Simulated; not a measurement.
Values are calculated unless marked as measured or tabulated.
Task: Level of theory: scalar-relativistic Kohn-Sham, LDA (Slater exchange, VWN5 correlation), spin-polarised, spherical densities, finite nucleus; open shells are filled with parallel spins first (spin-orbit coupling, left out, can overturn this in heavy ions); Fermi nuclear charge, rms radius of each element as measured or else 0.836 A^(1/3) + 0.57 fm (a radial shooting solver on a logarithmic mesh with Libxc functionals). Response by self-consistent Sternheimer equations with the Hartree and adiabatic LDA kernel, the relativistic mass of each level held fixed and spin-orbit coupling left out. For heavy and open-shell atoms this level of theory can miss by tens of per cent. Estimate the static dipole polarisabilities of Cf5+ ([Rn] 5f7) and Cf6+ ([Rn] 5f6) and the C6 coefficients of the three pairs.

Result: alpha = 4.782 and 4.037 bohr^3; C6 = 30.39 (Cf5+-Cf5+), 26.94 (Cf5+-Cf6+), 23.92 (Cf6+-Cf6+) hartree bohr^6.

Two timed runs behind this took 1.7 s of wall time each, on one thread (processor not recorded).
